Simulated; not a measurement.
Values are calculated unless marked as measured or tabulated.
Sg V, configuration [Rn] 5f14 6d2. Level of theory: scalar-relativistic Kohn-Sham, PBE, spin-polarised, spherical densities, finite nucleus; open shells are filled with parallel spins first (spin-orbit coupling, left out, can overturn this in heavy ions); Fermi nuclear charge, rms radius 5.97 fm (estimated from 0.836 A^(1/3) + 0.57 fm) (a radial shooting solver on a logarithmic mesh with Libxc functionals).

Unscreened Slater integrals over Kohn-Sham orbitals (cm^-1). They are taken over the spin-up orbitals.

\begin{tabular}{lr}
integral & value \\ \hline
F0(6d,6d) & 105200 \\
F2(6d,6d) & 57161 \\
F4(6d,6d) & 38579 \\
F0(6d,5f) & 129640 \\
F2(6d,5f) & 40224 \\
F4(6d,5f) & 20502 \\
G1(6d,5f) & 16617 \\
G3(6d,5f) & 14011 \\
G5(6d,5f) & 11027 \\
F0(6d,6p) & 119750 \\
F2(6d,6p) & 59370 \\
G1(6d,6p) & 66370 \\
G3(6d,6p) & 41971 \\
F0(6d,6s) & 125850 \\
G2(6d,6s) & 31424 \\
F0(5f,5f) & 231350 \\
F2(5f,5f) & 116540 \\
F4(5f,5f) & 76964 \\
F6(5f,5f) & 56878 \\
F0(5f,6p) & 170010 \\
F2(5f,6p) & 70644 \\
G2(5f,6p) & 38810 \\
G4(5f,6p) & 29881 \\
F0(5f,6s) & 199620 \\
G3(5f,6s) & 56598 \\
F0(6p,6p) & 146460 \\
F2(6p,6p) & 80573 \\
F0(6p,6s) & 160690 \\
G1(6p,6s) & 96436 \\
F0(6s,6s) & 182750 \\
\end{tabular}

Derived for the open shells (J is the average intra-shell exchange parameter used in DFT+U). 6d: Racah B = F2/49 - 5 F4/441 = 729.1 cm^-1, C = 35 F4/441 = 3062 cm^-1, C/B = 4.20, F4/F2 = 0.675, J = (F2 + F4)/14 = 6839 cm^-1.

Cost: the run behind this took 0.34 s on one thread (processor not recorded).
